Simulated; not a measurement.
Consider the formal exchange of groups at the Sb–C bond: `C[CH](C)[SbH2]` + SiH₄ → `[SiH3][SbH2]` + `CCC`.

Computed with an electronic-structure code on PBE0-D4/def2-TZVP structures; ΔE is electronic, products minus reactants. CCSD(T)/CBS adds triple-zeta CCSD(T) − MP2 to the extrapolated MP2 energy (def2 sets, frozen cores). This one scheme is used for every species. Functionals use def2-TZVPP. def2 core potentials past Kr. For Sb outer-core shells are correlated without core-valence functions, which leaves a few kJ/mol of doubt a bond.

`C[CH](C)[SbH2]`:

```xyz
13

C     1.176    0.345   -0.945
C    -0.198   -0.099   -0.471
C    -0.811    0.889    0.504
Sb   -0.061   -2.123    0.338
H     1.121    1.335   -1.411
H     1.879    0.422   -0.109
H     1.605   -0.342   -1.679
H    -0.857   -0.211   -1.339
H    -0.198    0.985    1.404
H    -1.813    0.589    0.816
H    -0.884    1.884    0.047
H    -1.618   -2.084    1.047
H     0.659   -1.591    1.798
```

SiH₄:

Z-matrix (Å, degrees):
```
Si
H 1 1.485
H 1 1.485 2 109.5
H 1 1.485 2 109.5 3 -120.0
H 1 1.485 2 109.5 3 120.0
```

`[SiH3][SbH2]`:

```xyz
7

Si    0.636   -0.452    0.544
Sb   -1.599    0.576   -0.212
H     0.430   -1.902    0.804
H     1.055    0.200    1.813
H     1.715   -0.289   -0.464
H    -1.434   -0.130   -1.759
H    -0.803    1.997   -0.727
```

`CCC`:

Z-matrix (Å, degrees):
```
C
C 1 1.519
H 1 1.094 2 111.1
H 1 1.094 2 111.1 3 119.5
H 1 1.093 2 111.7 3 -120.3
C 2 1.519 1 112.7 3 -59.7
H 2 1.095 1 109.5 3 178.2
H 2 1.095 1 109.5 3 62.4
H 6 1.094 2 111.0 1 59.7
H 6 1.093 2 111.7 1 -180.0
H 6 1.094 2 111.1 1 -59.7
```

(1) Is it downhill or uphill in electronic energy at CCSD(T)/CBS, and by how much? (Estimate.)

(2) What do these levels give: PBE-D4, BLYP-D4, PBE0, CCSD/def2-SVP, CCSD/def2-TZVPP, SCS-MP2/def2-QZVPP? (An estimate is asked.)

Largest T1 diagnostic among the species: 0.014.

Results:

(1) Computed: Downhill: ΔE = -0.62 eV.

(2) Computed: PBE-D4 -0.72, BLYP-D4 -0.62, PBE0 -0.80, CCSD/def2-SVP -0.69, CCSD/def2-TZVPP -0.62, SCS-MP2/def2-QZVPP -0.57 eV.

The D4 term adds +0.09 eV with B3LYP and +0.05 eV with PBE0; it sums over pairs of atoms, weighted by their polarisabilities, and B3LYP, whose exchange is more repulsive, gets the larger term. From r2SCAN to r2SCAN0 (25 % exact exchange), in def2-TZVPP and without D4, ΔE moves by −0.03 eV.

B3LYP here is the variant with VWN-RPA as its local correlation; programs differ in this.

Wall-clock times of runs on species here (5 to 13 atoms): BLYP-D4/def2-TZVPP single point (4 runs), 0.5 to 2 s each; PBE0-D4/def2-TZVPP single point (4 runs), 0.45 to 2.4 s each; CCSD(T)/def2-SVP single point (4 runs), 0.15 to 4 s each; PBE0-D4/def2-TZVP relaxation (4 runs), 2 to 16 s each; MP2/def2-QZVPP single point (2 runs), 17 to 22 s each; PBE0-D4/def2-TZVP vibrational analysis (4 runs), 9 s to 1.8 min each. They ran on 2 to 4 threads (processor not recorded). The program was a development build.
